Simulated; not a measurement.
Co(GeMe3)(CO)4 (C7H9CoGeO4). Charge 0, multiplicity 1. Geometry r2SCAN-D4/def2-SVP, basis def2-TZVP.

| run | HOMO (eV) | LUMO (eV) |
| --- | --- | --- |
| A | -9.66 | 1.33 |
| B | -6.44 | -2.05 |
| C | -6.24 | -2.16 |
| D | -7.43 | -0.99 |
| E | -7.04 | -1.38 |

HSE06 is defined as in plane-wave codes, on full-range PBE exchange. Single mean-field runs in def2-TZVP are fitted with def2-universal-jkfit.

Q: The runs used HSE06, PBE, PBE0, r2SCAN, ωB97X-V. Estimate which is which.

A: A ωB97X-V (range-separated); B r2SCAN (0 % exact exchange); C PBE (0 % exact exchange); D PBE0 (25 % exact exchange); E HSE06 (range-separated). Exact exchange lowers occupied and raises empty levels; among semilocal functionals meta-GGAs tend to open the gap a little, and such runs are hard to tell apart. The gap grows from 4.08 eV (PBE) to 11.00 eV (ωB97X-V). The restricted singlet is unstable towards broken spin symmetry in Hartree–Fock (as tested in another run); at ωB97X-V/def2-TZVP, r2SCAN-D4/def2-TZVP, PBE-D4/def2-TZVP, PBE0-D4/def2-TZVP and others this wasn't settled.

Timing: 5 timed runs behind this (inputs of 22 atoms) took 1.9 to 3.9 s of wall time each (median 2.5 s), on one NVIDIA H100 GPU, with 2 threads of AMD EPYC 7R13. The hosts and some GPUs were shared with other jobs. The program was a development build.
